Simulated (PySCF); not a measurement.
# What settings do to a single point of [TaO2(OH)2]−

The sound run of [TaO2(OH)2]− (singlet) uses PySCF 2.14.0, RKS TPSS, Ta def2-SVP with ECP60, O def2-SVP, H def2-SVP; non-relativistic Hamiltonian with scalar-relativistic core potentials where named; density fitting; no spin-orbit coupling, grid (50, 194), threshold 1e-8 Eh and 55 cycles, at the relaxed geometry:

```xyz
7

Ta    0.0000    0.0000   -0.1809
O     0.8766    1.1866    0.8440
O    -0.8766   -1.1866    0.8440
O     1.3051   -1.0198   -1.3060
H     1.1909   -1.9847   -1.2777
O    -1.3051    1.0198   -1.3060
H    -1.1909    1.9847   -1.2777
```

There Ta1 has a Mulliken charge of 0.63 e and the dipole about the centre of mass is 3.07 D. Each run below changes one thing and starts from free metal ions and neutral atoms unless it says otherwise; with 55 cycles, smearing, a level shift and second-order steps follow where DIIS fails, and their cycles count. Energy shifts count from the sound run.

```
                                                       change    outcome  cycles  energy shift (eV)  largest force component (eV/Å)  charge on Ta1 (e)  dipole about the centre of mass (D)
start from a density of up to 30 smeared cycles (not counted)  converged       8             0.0000                            0.01               0.63                                 3.07
             charge changed by -3, spin kept, limit 97 cycles    refused       –                  –                               –                  –                                    –
```

One further run converged with energy shift (eV) 1.29, largest force component (eV/Å) 4.45, charge on Ta1 (e) 0.51, dipole about the centre of mass (D) 3.05. Which change was it?
A. all coordinates × 0.94
B. cycle limit 3
C. threshold 0.0001

A.

And the other changes listed?


```tsv
change	outcome	cycles	energy shift (eV)	largest force component (eV/Å)	charge on Ta1 (e)	dipole about the centre of mass (D)
threshold 0.0001	converged	7	0.0001	0.02	0.64	3.08
cycle limit 3	not converged	3	–	–	–	–
```

Forces carry noise of the integration grid, about 0.01 to 0.03 eV/Å.

No frequency check is given that shows the relaxed geometry to be a minimum.

Cost: 6 of the runs behind this (PySCF; inputs of 7 atoms; 1 unconverged or failed) lasted 0.9 to 85 s of wall time each (median 3.8 s), on 2 threads of AMD EPYC 9R45 (Zen 5). The hosts were shared with other jobs.
